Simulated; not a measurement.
Charge is removed step by step from the 5d level of the thallium ion Tl+, starting from [Hg]. Level of theory: scalar-relativistic Kohn-Sham, r2SCAN, spin-unpolarised, spherical densities, finite nucleus; meta-GGA in the generalised Kohn-Sham scheme; Fermi nuclear charge, rms radius 5.4759 fm (a radial shooting solver on a logarithmic mesh with Libxc functionals). At the starting occupation the eigenvalue is -23.296 eV. Estimate the energy to remove one whole electron from this level, the eigenvalue at the end, and how far E(n) bends from a straight line.

Answer. Delta-SCF 29.917 eV; final eigenvalue -36.758 eV; the deviation from the straight line is -1.683 eV at 0.5 electron removed, the largest on the grid computed. Slater's transition state (half an electron removed) gives 29.875 eV. Integrating minus the eigenvalue over the occupation (Janak's theorem) gives 29.926 eV. In this scalar-relativistic scheme the density is built from large components alone, so the theorem holds only approximately. The mean slope of the eigenvalue, de/dn, is 13.5 eV per electron.

Run times: 11 timed runs behind this took 0.11 to 0.18 s of wall time each (median 0.12 s), on one thread (processor not recorded).
